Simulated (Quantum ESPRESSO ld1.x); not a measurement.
All-electron atom: Am70+ in [Ar] 3d7. Calculated with ld1.x of Quantum ESPRESSO 7.5: Dirac Kohn-Sham, exchange-only B88, spin-unpolarised, spherical densities, point nucleus; open shells fill j = l - 1/2 first.

Unscreened Slater integrals over Kohn-Sham orbitals (eV). Large and small components are both included.

F0(3d5/2,3d5/2): 192.13
F2(3d5/2,3d5/2): 99.393
F4(3d5/2,3d5/2): 64.315
F0(3d5/2,3d3/2): 195.86
F2(3d5/2,3d3/2): 100.45
G2(3d5/2,3d3/2): 97.071
G4(3d5/2,3d3/2): 62.760
F0(3d5/2,3p3/2): 178.02
F2(3d5/2,3p3/2): 84.724
G1(3d5/2,3p3/2): 87.940
G3(3d5/2,3p3/2): 59.388
F0(3d5/2,3p1/2): 190.76
G3(3d5/2,3p1/2): 68.625
F0(3d3/2,3d3/2): 199.93
F2(3d3/2,3d3/2): 101.90
F0(3d3/2,3p3/2): 180.97
F2(3d3/2,3p3/2): 84.190
G1(3d3/2,3p3/2): 84.994
G3(3d3/2,3p3/2): 57.355
F0(3d3/2,3p1/2): 194.49
G1(3d3/2,3p1/2): 107.00
F0(3p3/2,3p3/2): 170.07
F2(3p3/2,3p3/2): 83.980
F0(3p3/2,3p1/2): 180.28
G2(3p3/2,3p1/2): 82.346
F0(3p1/2,3p1/2): 193.63

Time and hardware: the calculation behind this took 0.67 s (wall time) on one thread of Intel Xeon at 2.6 GHz. The host was shared, so the time is rough.
